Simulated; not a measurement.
Reactions of H₂MgS₂, SMILES `[SH][Mg][SH]`.

Calculated with an electronic-structure code (gas phase, PBE0-D4/def2-TZVP geometries, no zero-point term in ΔE). CBS: MP2 limit from def2 TZ/QZ plus the TZ coupled-cluster correction, frozen cores. This one scheme is used for every species, atoms too. Double bonds are as drawn, so ΔE can hold a change between cis and trans. DFT in def2-TZVPP. No spin–orbit coupling; open shells (•) take unrestricted orbitals. Spin–orbit coupling would lower the free atoms: a little for S. def2 core potentials past Kr. Bonds to Mg, Te, Ti are less sure, by a few kJ/mol each and by 10 to 20 or more in all where they break to atoms, as the def2 sets lack core-valence functions. Scalar relativity is left out up to krypton. One conformer a species, not always the lowest.

```json
{"reaction": "`[SH][Mg][SH]` + `[OH][Ti]([F])([Cl])[Cl]` → `[OH][Mg][SH]` + `[F][Ti]([SH])([Cl])[Cl]`", "LDA (SPW92) (kJ/mol)": "54", "revPBE-D4 (kJ/mol)": "51", "ωB97M-V (kJ/mol)": "57"}
{"reaction": "`[SH][Mg][SH]` + `C/N=C\\N` → `[NH2][Mg][SH]` + `C/N=C/S`", "LDA (SPW92) (kJ/mol)": "98", "revPBE-D4 (kJ/mol)": "87", "ωB97M-V (kJ/mol)": "90"}
{"reaction": "`[SH][Mg][SH]` + `NC[TeH]` → `[NH2][Mg][SH]` + `SC[TeH]`", "LDA (SPW92) (kJ/mol)": "55", "revPBE-D4 (kJ/mol)": "51", "ωB97M-V (kJ/mol)": "50"}
{"reaction": "`[SH][Mg][SH]` → 2 H• + Mg (atom) + 2 S•", "LDA (SPW92) (kJ/mol)": "1461", "revPBE-D4 (kJ/mol)": "1267", "ωB97M-V (kJ/mol)": "1293"}
{"reaction": "`[SH][Mg][SH]` + H–F → `[F][Mg][SH]` + H₂S", "LDA (SPW92) (kJ/mol)": "-39", "revPBE-D4 (kJ/mol)": "-44", "ωB97M-V (kJ/mol)": "-47"}
{"reaction": "`[SH][Mg][SH]` + CH₃OH → `C[O][Mg][SH]` + H₂S", "LDA (SPW92) (kJ/mol)": "17", "revPBE-D4 (kJ/mol)": "20", "ωB97M-V (kJ/mol)": "16"}
{"reaction": "`[SH][Mg][SH]` + H₂ → `[MgH][SH]` + H₂S", "LDA (SPW92) (kJ/mol)": "104", "revPBE-D4 (kJ/mol)": "111", "ωB97M-V (kJ/mol)": "108"}
{"reaction": "`[SH][Mg][SH]` → `[Mg][SH]`• + `[SH]`•", "LDA (SPW92) (kJ/mol)": "386", "revPBE-D4 (kJ/mol)": "332", "ωB97M-V (kJ/mol)": "363"}
{"reaction": "`[SH][Mg][SH]` + H₂O → `[OH][Mg][SH]` + H₂S", "LDA (SPW92) (kJ/mol)": "18", "revPBE-D4 (kJ/mol)": "20", "ωB97M-V (kJ/mol)": "13"}
{"reaction": "`[SH][Mg][SH]` + `CNC` → `C[N](C)[Mg][SH]` + H₂S", "LDA (SPW92) (kJ/mol)": "85", "revPBE-D4 (kJ/mol)": "86", "ωB97M-V (kJ/mol)": "90"}
```

Task: Give the CCSD(T)/CBS values in the same order. (Estimate.)

Result: the program gave: 46, 85, 46, 1305, -42, 13, 117, 372, 15, 85 kJ/mol.

Largest T1 diagnostic: 0.026, for `[F][Ti]([SH])([Cl])[Cl]`, so its coupled-cluster energy is less sure.

Wall-clock times of runs on species here (2 to 12 atoms): revPBE-D4/def2-TZVPP single point (21 runs), 0.1 to 2.2 s each; PBE0-D4/def2-TZVPP single point (21 runs), 0.05 to 3.6 s each; B97M-V/def2-TZVPP single point (21 runs), 0.15 to 10 s each; wB97M-V/def2-TZVPP single point (21 runs), 0.15 to 12 s each; PBE0-D4/def2-TZVP relaxation (21 runs), 0.15 to 34 s each; PBE0-D4/def2-TZVP vibrational analysis (21 runs), 0.15 s to 2.7 min each. They ran on 2 to 4 threads of various AMD EPYC, Arm Neoverse and Intel Xeon processors (where recorded). Some hosts were shared, so the times are rough. The program was a development build.
